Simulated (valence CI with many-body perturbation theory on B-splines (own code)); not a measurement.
**Questions on Lr⁴⁰⁺**

Method: configuration interaction combined with many-body perturbation theory (CI+MBPT): three valence electrons over a frozen Dirac-Fock core [Kr] 4d10 4f14, radial functions for each j: 11 s, 11 p, 10 d, 8 f, 5 g, 2 h, with the one-electron correlation potential Σ1, the two-electron term Σ2, the three-electron term Σ3, Breit, model QED; selected CI, second order for the rest, scaled by the run's own slope (own B-spline code, finite nucleus).

No measured spectrum was set against this ion. As an estimate, large intervals hold to a few tenths of a per cent, small ones and those within an open d or f shell to about a per cent. The list stops below the first excitations out of the core.

Levels are named by their leading jj configuration (3d3/2^4 stands for four electrons in 3d with j = 3/2), which in mixed levels can hold well under half, so a name can repeat and another be missing.

Rates and lifetimes use the calculated energies. Strong lines usually hold to 10 to 20 %, long lifetimes can be off by a factor of two.

(1) What is the ground level?

(2) How well does LS coupling describe the low levels?

(3) Name the longest-lived excited levels whose lifetime is computed, and their main decay.

(4) What is the ionisation energy?

(5) Among levels below 2348800 cm⁻¹, which E1 lines absorb most strongly from the ground level?

(6) Where does the other parity begin?

Answers

(1) (5s^2 5p1/2) J=1/2, composition 100 % 5s2 5p 2P°, g = 0.660.

(2) Among the lowest 7 levels the leading LS term, summed over configurations, holds 76 % on average. For single configurations the figures are 76 % in LS and 99 % in jj coupling. Terms mix most in the J = 1/2 level at 740220 cm⁻¹, where the leading one holds 51 %.

(3) (5s^2 5p3/2) J=3/2 at 1247200 cm⁻¹ lives 19.0 ns, mostly by E1 to (5s 5p1/2^2) J=1/2.

(4) 1637.7 eV; NIST lists 1620 ± 80 eV (theoretical).

(5) to (5s 5p1/2 5p3/2) J=3/2 at 4.944 nm, f = 0.838; to (5s 5p1/2 5p3/2) J=1/2 at 4.930 nm, f = 0.642; to (5s 5p1/2^2) J=1/2 at 13.51 nm, f = 0.128.

(6) At (5s 5p1/2^2) J=1/2, 740220 cm⁻¹.

Timing: the calculation behind this took 95 s (wall time) on one thread of Arm Neoverse V1. The host was shared with other jobs, which can slow a run.
